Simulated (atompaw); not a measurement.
silver PAW (atompaw): all-electron and pseudo phase curves

* Element: Ag (Z = 47)
* Generator: atompaw 4.2.0.5
* Type: PAW
* Functional: PBE
* Relativity: scalar-relativistic
* Frozen core: [Ar] 3d10 4s2
* Valence charge: 17
* Reference configuration: 4p6 4d10 5s1 5p0
* Partial waves: 5s (bound): rc 2.25 bohr; 5s channel at 0.3 Ry: rc 2.25 bohr; 4p (bound): rc 1.15 bohr; 5p (bound, empty): rc 2.25 bohr; 4d (bound): rc 2.25 bohr; 4d channel at 3.3 Ry: rc 1.40 bohr
* Local potential: troulliermartins scheme with l = 3 at 0 Ry, radius 1.80 bohr
* Core correction: smooth core density matched at 1.70 bohr
* Augmentation charge: besselshape compensation charge, radius 2.10 bohr; PAW radius 2.25 bohr; waves and projectors: custom rrkj vanderbiltortho

The phase is arctan(r·u′/u) with u = r·R(r), unwrapped; energies in Ry, scanned from -6 to 5 Ry. A pole is an energy at which the radial function vanishes at the test radius. The pseudo phase is shifted by a multiple of π to meet the all-electron one at the reference energy, and phase errors are pseudo minus all-electron; the curves can meet again beyond the range given. Levels narrower than the energy grid can be missing from the lists of poles.

```csv
channel,radius (bohr),reference energy (Ry),"poles, all-electron","poles, pseudo",unbroken range about the reference energy with phases within 0.05 rad,phase error 1 Ry above the reference energy (rad)
s,2.26,-0.32,3.43,3.36,the whole range,-0.000
p,2.26,-0.05,-4.22,"-4.22, 4.27",below 4.4,-0.019
d,2.26,-0.55,-0.10,-0.10,the whole range,+0.001
```

Note: ghost state, extra bound levels that the all-electron valence spectrum of the same l lacks: s at -164.6 eV. A true bound ghost makes a file unfit for plane-wave use.

Phases in the s channel:

```tsv
E (Ry)	all-electron	pseudo
-6.00	1.383	1.374
-5.76	1.376	1.369
-5.52	1.370	1.364
-5.28	1.363	1.358
-5.04	1.356	1.352
-4.80	1.349	1.345
-4.56	1.341	1.338
-4.32	1.332	1.330
-4.08	1.323	1.321
-3.84	1.312	1.311
-3.60	1.301	1.300
-3.36	1.288	1.287
-3.12	1.274	1.272
-2.88	1.257	1.256
-2.64	1.237	1.237
-2.40	1.214	1.214
-2.16	1.187	1.186
-1.92	1.153	1.153
-1.68	1.111	1.111
-1.44	1.058	1.057
-1.20	0.986	0.986
-0.96	0.888	0.888
-0.72	0.747	0.747
-0.48	0.539	0.539
-0.24	0.236	0.236
0.00	-0.152	-0.152
0.24	-0.534	-0.534
0.48	-0.826	-0.826
0.72	-1.024	-1.024
0.96	-1.159	-1.160
1.20	-1.255	-1.255
1.44	-1.325	-1.325
1.68	-1.378	-1.378
1.92	-1.420	-1.421
2.16	-1.454	-1.456
2.40	-1.483	-1.485
2.64	-1.508	-1.510
2.88	-1.529	-1.532
3.12	-1.548	-1.552
3.36	-1.566	-1.571
3.60	-1.582	-1.588
3.84	-1.597	-1.605
4.08	-1.611	-1.622
4.32	-1.625	-1.639
4.56	-1.639	-1.658
4.80	-1.652	-1.678
```

The atompaw run behind this needed 3.3 s of wall time on one thread (processor not recorded).
